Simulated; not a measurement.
Reactions of C4H10Cl2FGeN, SMILES `CC(C)(C)[NH][Ge]([F])([Cl])[Cl]`.

Calculated with an electronic-structure code (gas phase, PBE0-D4/def2-TZVP geometries, no zero-point term in ΔE). CCSD(T)/CBS is the MP2 limit (def2-TZVPP, def2-QZVPP) plus CCSD(T) − MP2 in def2-TZVPP, frozen cores. This one scheme is used for every species, atoms too. Functionals use def2-TZVPP. B3LYP here is the variant with VWN-RPA as its local correlation; programs differ in this. No spin–orbit coupling; open shells (•) take unrestricted orbitals. Spin–orbit coupling would lower the free atoms: a little for C, Cl, F; clearly for Ge. Elements past krypton have def2 core potentials. Bonds to Ge, I, In are less sure, by a few kJ/mol each and by 10 to 20 or more in all where they break to atoms, as the def2 sets lack core-valence functions. Scalar relativity is left out up to krypton. One conformer a species, not always the lowest.

```tsv
reaction	revPBE-D4 (kJ/mol)	B3LYP-D4 (kJ/mol)	HF/CBS(def2) (kJ/mol)	CCSD(T)/CBS(def2) (kJ/mol)
`CC(C)(C)[NH][Ge]([F])([Cl])[Cl]` + `[F][In]([F])[I]` → `[F][Ge]([Cl])([Cl])[I]` + `CC(C)(C)[NH][In]([F])[F]`	67	75	104	77
`CC(C)(C)[NH][Ge]([F])([Cl])[Cl]` + H₂S → `[F][Ge]([SH])([Cl])[Cl]` + tert-butylamine	-25	-19	-25	-14
`CC(C)(C)[NH][Ge]([F])([Cl])[Cl]` + H–F → `[F][Ge]([F])([Cl])[Cl]` + tert-butylamine	-22	-26	-57	-16
`CC(C)(C)[NH][Ge]([F])([Cl])[Cl]` + `N=C=O` → `O=C=[N][Ge]([F])([Cl])[Cl]` + tert-butylamine	-6	-8	-37	-8
`CC(C)(C)[NH][Ge]([F])([Cl])[Cl]` → 4 C• + 2 Cl• + F• + Ge• + 10 H• + N•	7182	7184	5272	7222
`CC(C)(C)[NH][Ge]([F])([Cl])[Cl]` + HI → `[F][Ge]([Cl])([Cl])[I]` + tert-butylamine	-50	-47	-52	-42
`CC(C)(C)[NH][Ge]([F])([Cl])[Cl]` + HCl → `[F][Ge]([Cl])([Cl])[Cl]` + tert-butylamine	-37	-34	-52	-28
`CC(C)(C)[NH][Ge]([F])([Cl])[Cl]` + `[F][In]([F])[SH]` → `[F][Ge]([SH])([Cl])[Cl]` + `CC(C)(C)[NH][In]([F])[F]`	48	54	71	52
`CC(C)(C)[NH][Ge]([F])([Cl])[Cl]` + H₂O → `[OH][Ge]([F])([Cl])[Cl]` + tert-butylamine	-5	-6	-31	-1
```

Largest T1 diagnostic: 0.018, for `N=C=O`.

Wall-clock times of runs on species here (2 to 19 atoms): revPBE-D4/def2-TZVPP single point (17 runs), 0.15 to 4 s each on 2 to 6 threads, plus one NVIDIA H100 GPU for 2 of the runs; PBE0-D4/def2-TZVP vibrational analysis (14 runs), 0.8 s to 5.1 min each on 2 to 4 threads, plus one NVIDIA H100 GPU for one of the runs. They ran on various AMD EPYC, Arm Neoverse and Intel Xeon processors (where recorded). Some hosts and some GPUs were shared with other jobs. The program was a development build.
